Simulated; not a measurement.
Consider the substitution at a C–C bond: `COCCO` + `BN` → `BNCOC` + CH₃OH.

Isolated molecules relaxed with PBE0-D4/def2-TZVP; ΔE leaves out vibrations. CCSD(T)/CBS adds triple-zeta CCSD(T) − MP2 to the extrapolated MP2 energy (def2 sets, frozen cores). This one scheme is used for every species. DFT in def2-TZVPP. One conformer a species, not always the lowest.

(1) Is it downhill or uphill in electronic energy at CCSD(T)/CBS, and by how much? (Best estimate.)

(2) What do these levels give: r2SCAN-D4, PBE0, CCSD/def2-TZVPP, HF/def2-QZVPP, MP2/def2-QZVPP, HF/CBS(def2)? (Best estimate.)

Largest T1 diagnostic among the species: 0.012.

## Answers

(1) Computed: Uphill: ΔE = +34.3 kJ/mol.

(2) Computed: r2SCAN-D4 34.4, PBE0 32.6, CCSD/def2-TZVPP 33.6, HF/def2-QZVPP 30.2, MP2/def2-QZVPP 34.7, HF/CBS(def2) 30.1 kJ/mol.

In def2-TZVPP, CCSD(T) changes the Hartree–Fock value by +3.1 kJ/mol (the triples alone add +0.0 kJ/mol) and MP2 changes it by +3.9 kJ/mol.

Wall times of runs on species here: CCSD(T)/def2-QZVPP single point (2 runs), 18 to 87 s each. They ran on 2 threads (processor not recorded). Development build of the program.
